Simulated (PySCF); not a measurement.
Geometries of 5 isomers of C8H7N, from PBE0-D3(BJ)/def2-SVP geometry optimisation, gas phase (PySCF 2.14.0). One conformer each, no zero-point energy, no frequencies.

Question: Which is lowest in electronic energy at this level?
A.
```xyz
16
angstrom
N      1.175    3.069    0.984
C      1.179    1.959    0.639
C      1.117    0.613    0.211
C      2.139   -0.287    0.094
C      1.603   -1.546   -0.380
C      0.261   -1.422   -0.554
C     -0.140   -0.058   -0.195
C     -1.475    0.261    0.475
C     -1.257    0.693   -0.917
H      3.186   -0.086    0.322
H      2.197   -2.442   -0.563
H     -0.432   -2.190   -0.901
H     -2.128   -0.591    0.674
H     -1.440    1.014    1.267
H     -1.068    1.751   -1.112
H     -1.752    0.153   -1.727
```
B.
```xyz
16
angstrom
C      2.179   -0.400    0.172
C      1.936    1.003    0.095
C      0.658    1.474    0.047
N     -0.399    0.602    0.073
C     -1.741    0.868    0.035
C     -2.416   -0.341    0.085
C     -1.467   -1.380    0.156
C     -0.206   -0.789    0.148
C      1.124   -1.273    0.198
H      3.205   -0.771    0.210
H      2.763    1.713    0.073
H      0.405    2.533   -0.012
H     -2.106    1.890   -0.025
H     -3.499   -0.452    0.071
H     -1.661   -2.449    0.208
H      1.279   -2.352    0.256
```
C.
```xyz
16
angstrom
C     -2.549   -0.705   -0.123
C     -1.159   -0.141   -0.081
C     -0.939    1.232   -0.256
C      0.347    1.766   -0.246
C      1.449    0.939   -0.057
C      1.247   -0.436    0.123
C      2.369   -1.303    0.325
N      3.279   -2.003    0.487
C     -0.051   -0.968    0.112
H     -2.600   -1.693    0.356
H     -3.267   -0.042    0.380
H     -2.891   -0.825   -1.165
H     -1.796    1.896   -0.403
H      0.493    2.839   -0.383
H      2.462    1.345   -0.044
H     -0.188   -2.042    0.257
```
D.
```xyz
16
angstrom
C      3.411   -0.152    0.087
C      2.246   -0.715   -0.090
C      1.068   -1.274   -0.266
C     -0.231   -0.627   -0.025
C     -0.334    0.699    0.429
C     -1.596    1.239    0.631
C     -2.718    0.449    0.378
C     -2.510   -0.855   -0.069
N     -1.307   -1.383   -0.267
H      3.933   -0.214    1.049
H      3.909    0.394   -0.722
H      1.003   -2.309   -0.620
H      0.570    1.282    0.614
H     -1.707    2.268    0.984
H     -3.730    0.832    0.524
H     -3.366   -1.507   -0.279
```
E.
```xyz
16
angstrom
C      3.834    0.440    0.941
C      2.640   -0.067    0.695
C      1.492   -0.557    0.458
C      0.301   -1.090    0.220
N     -0.797   -0.408   -0.287
C     -2.029   -0.986   -0.522
C     -2.867   -0.019   -1.015
C     -2.117    1.195   -1.084
C     -0.851    0.925   -0.631
H      4.639   -0.183    1.343
H      4.050    1.495    0.751
H      0.110   -2.149    0.420
H     -2.193   -2.040   -0.313
H     -3.908   -0.162   -1.299
H     -2.475    2.163   -1.431
H      0.026    1.556   -0.517
```

Answer: B. That is `c1ccc2n(ccc2)c1`, 5.2 kcal/mol below the next.

```csv
SMILES,atoms numbered as above,E (Eh),relative (kcal/mol),relative (kJ/mol),dipole (D)
c1ccn2cccc2c1,[cH:1]1[cH:2][cH:3][n:4]2[cH:5][cH:6][cH:7][c:8]2[cH:9]1,-363.13449,0.0,0.0,1.20
Cc1cccc(C#N)c1,[CH3:1][c:2]1[cH:3][cH:4][cH:5][c:6]([C:7]#[N:8])[cH:9]1,-363.12624,5.2,21.7,4.81
C=C=Cc1ccccn1,[CH2:1]=[C:2]=[CH:3][c:4]1[cH:5][cH:6][cH:7][cH:8][n:9]1,-363.07333,38.4,160.6,2.06
N#CC1=CC=CC12CC2,[N:1]#[C:2][C:3]1=[CH:4][CH:5]=[CH:6][C:7]12[CH2:8][CH2:9]2,-363.06649,42.7,178.5,4.30
C=C=C=Cn1cccc1,[CH2:1]=[C:2]=[C:3]=[CH:4][n:5]1[cH:6][cH:7][cH:8][cH:9]1,-363.02716,67.3,281.8,0.64
```

As drawn, the highest has cumulated double bonds and a C=C bond outside aromatic rings, which the lowest lacks.

Run times: 5 timed runs behind this (PBE0-D3(BJ)/def2-SVP geometry optimisation; inputs of 16 atoms) took 29 to 95 s of wall time each (median 55 s), on one thread (processor not recorded).
